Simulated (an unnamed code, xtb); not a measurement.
One start, two levels: [WF4(OH)]+ (intended: SMILES [OH][W+]([F])([F])([F])[F]), all coordinates scaled by 1.25.

```xyz
7

W      0.3881    -0.2187     0.0200
F      1.2042     0.7644    -1.8532
F      0.8744     0.6920     2.0413
F     -0.6180    -2.2480    -0.1210
F      2.3336    -1.3238     0.1791
O     -1.5608     0.8686    -0.1093
H     -2.6216     1.4654    -0.1571
```
Charge +1, spin multiplicity 1.

With GFN2-xTB in xtb the first stationary point (minimum) lies 114.1 kcal/mol below the start; the intended bonds are there; point group C3v.

What does PBE0/def2-TZVP with def2 ECPs, restricted as run in the unnamed code give from the same start?

The same connectivity: the first stationary point (minimum) lies 294.0 kcal/mol below the start; the intended bonds are there; point group C3v.
Bonds (Å): W1–F2 1.790, W1–F3 1.790, W1–F4 1.790, W1–F5 1.814, W1–O6 1.793, O6–H7 0.969; angles (°): F2–W1–F3 119.8, F2–W1–F4 119.8, F2–W1–F5 88.0, F2–W1–O6 92.1, F3–W1–F4 119.9, F3–W1–F5 87.9, F3–W1–O6 92.0, F4–W1–F5 87.9, F4–W1–O6 92.0, F5–W1–O6 179.9, W1–O6–H7 179.8. Spin–orbit coupling is left out, which matters for heavy atoms. Bonds are judged by distance (1.2 times the sum of covalent radii, 1.32 for bridging hydrogen, 1.5 where pieces are held stiffly; atoms across a flat four-ring of two O, N, S or halogen bridges, and doubly bridged s-block atoms, are not joined).
